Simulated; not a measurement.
Born–Oppenheimer molecular dynamics of FGaH6Si (9 atoms, charge 0, multiplicity 1). It starts at the highest image of a converged band. Of that band: Neighbouring images differ by up to 1.4 eV, so the band resolves the path poorly. A vibrational analysis at the climbing image gives one clearly imaginary mode, 823i cm⁻¹: a first-order saddle point.

Computed with RHF/def2-SVP.

```yaml
ensemble: NVE (velocity Verlet)
time_step: 0.5 fs
steps_asked: 200
starting_velocities_drawn_for: 300 K
seed: 12040
```

First frame:

```xyz
9
Properties=species:S:1:pos:R:3
Ga -1.184 -0.165 -0.964
F 0.495 0.503 -1.579
H -1.395 -1.607 -1.546
H -2.229 1.006 -0.981
H 1.200 0.459 -0.404
Si 0.219 -0.181 1.177
H 1.613 0.411 0.365
H 0.983 -1.323 1.737
H 0.299 0.897 2.193
```

Q: What does the run give?

A: The run went to its last step.

| Quantity | Value |
| --- | --- |
| steps done | 200 |
| time covered | 100 fs |
| mean temperature over the second half | 1111 K |
| spread of the potential energy over the second half | 15.8 meV per atom |
| mean potential energy of the second half above the start | -81.7 meV per atom |

The conserved energy stayed within 1.2 meV per atom of its start (net change 1 meV per atom), so the integration is sound. The kinetic energy rose, since the run started high on the potential surface and went downhill. It ends in pieces (FH + GaH5Si), so much of that is their flight and rotation, not heat. A run of 0.1 ps of so small a system gives no equilibrium averages. The orbitals stay closed-shell, which can raise the energy where a bond breaks towards radicals; this wasn't checked here.

Q: What happens to the structure?

A: Between its relaxed ends the band would form Ga1–Si6, F2–H5 and break Ga1–F2, H5–Si6. These pairs go: Ga1–Si6 2.56 → 2.43 Å, F2–H5 1.37 → 0.81 Å, Ga1–F2 1.91 → 3.91 Å, H5–Si6 1.97 → 4.72 Å. In the last frame they stand as after the step (other bonds may differ from the relaxed reactants and products). Also parted: H5–H7 0.87 → 3.67 Å. It ends as FH + GaH5Si. Pairs count as bonded within 1.25 times the sum of covalent radii (0.12 Å more for H–H). The details hang on the random start.

Q: How do temperature and energy run in time?

A: 
```csv
time (fs),T (K),potential energy less start (eV),conserved less start (meV/atom)
0,300,0.000,0.00
5,125,0.160,0.19
10,402,-0.093,-0.08
15,648,-0.318,-0.28
20,852,-0.500,-0.02
25,1136,-0.761,-0.43
30,1117,-0.747,-0.83
35,878,-0.519,0.40
40,1219,-0.840,-0.91
45,1445,-1.045,-1.00
50,1218,-0.828,0.31
55,1144,-0.766,-0.24
60,1335,-0.943,-0.72
65,1136,-0.755,0.19
70,965,-0.597,0.52
75,1294,-0.903,-0.48
80,1035,-0.664,0.12
85,813,-0.456,0.91
90,1089,-0.716,-0.25
95,1021,-0.652,0.03
100,933,-0.564,1.04
```

Time of the run: 3 min on 2 threads of AMD EPYC 7B13 (Zen 3), on a shared host, peak memory 0.21 GiB.
